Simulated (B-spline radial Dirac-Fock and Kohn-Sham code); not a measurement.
## M3 emission of Fr⁴⁺

System: Fr⁴⁺, [Xe] 4f14 5d10 6s2 6p3.

Level of theory: independent-particle rates on relativistic LDA orbitals of the hole state (multipoles up to L = 3, Coulomb Auger matrix elements, transition energies from Dirac-Fock); a B-spline atomic structure program.

| line | multipole | energy (eV) | rate (s⁻¹) | share (%) |
| --- | --- | --- | --- | --- |
| M3-M4 | E1 | 531.6 | 2.19e+11 | 0.147 |
| M3-M5 | E1 | 666.8 | 4.11e+12 | 2.76 |
| M3-N1 | E1 | 2507.0 | 2.24e+13 | 15.1 |
| M3-N2 | E2 | 2654.6 | 7.00e+10 | 0.0471 |
| M3-N3 | E2 | 2822.5 | 5.88e+10 | 0.0395 |
| M3-N4 | E1 | 3060.4 | 1.11e+13 | 7.47 |
| Mγ | E1 | 3091.7 | 8.46e+13 | 56.9 |
| M3-N6 | E2 | 3405.1 | 1.76e+11 | 0.118 |
| M3-N7 | E2 | 3412.5 | 1.04e+12 | 0.701 |
| M3-O1 | E1 | 3427.4 | 5.38e+12 | 3.62 |
| M3-O4 | E1 | 3603.7 | 2.09e+12 | 1.41 |
| M3-O5 | E1 | 3608.8 | 1.62e+13 | 10.9 |
| M3-P1 | E1 | 3642.0 | 1.11e+12 | 0.745 |

The listed lines hold 100.0 % of the radiative rate. The radiative width is 0.0978 eV in the length form and 0.0972 eV in the velocity form; the two differ because the transition energies are not eigenvalue differences of the potential that gave the orbitals.

Values without a named source are computed, but for edge energies of neutral atoms, which are taken from tables.
